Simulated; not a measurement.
No4+, 98 electrons, occupied as [Rn] 5f12. Method: scalar-relativistic Kohn-Sham, XLYP, spin-polarised, spherical densities, point nucleus; open shells are filled with parallel spins first (spin-orbit coupling, left out, can overturn this in heavy ions); computed with a radial shooting solver on a logarithmic mesh with Libxc functionals.

Normalised radial functions P(r) = r R(r), r in bohr:

```
   r/bohr * 6p down, o 5f up, + 7s up (the largest magnitude, 1.03, reaches the edge; | marks zero, & curves that meet)
 0.002306                             & +
 0.003667                             o*+
 0.005832                             o*+
 0.009202                             o+*
  0.01464                            +o   *
  0.02328                           + o    *
  0.03702                           + |o  *
  0.05888                           * |+o
  0.09364                      *      |   +  o
   0.1489                            +*             o
    0.235                         +   |        *    o
   0.3737                        *  o |    +
   0.5943    o             *          |+
   0.9452  o               +          |               *
    1.503               o             |   +                   *
    2.391                         o   |         *        +
    3.803                             o*        +
    5.999                             &+
```

6p down: eigenvalue -69.029 eV, 4 radial nodes at r = 0.0517, 0.147, 0.332, 0.731 bohr, <r> = 1.47 bohr, 90 % of the charge inside 2.11 bohr. 5f up: eigenvalue -54.350 eV, 1 radial node at r = 0.356 bohr, <r> = 0.972 bohr, 90 % of the charge inside 1.52 bohr. 7s up (empty): eigenvalue -35.905 eV, 6 radial nodes at r = 0.0125, 0.0531, 0.137, 0.297, 0.616, 1.38 bohr, <r> = 2.66 bohr, 90 % of the charge inside 3.71 bohr.

Time and hardware: the calculation behind this needed 0.4 s of wall time on one thread (processor not recorded).
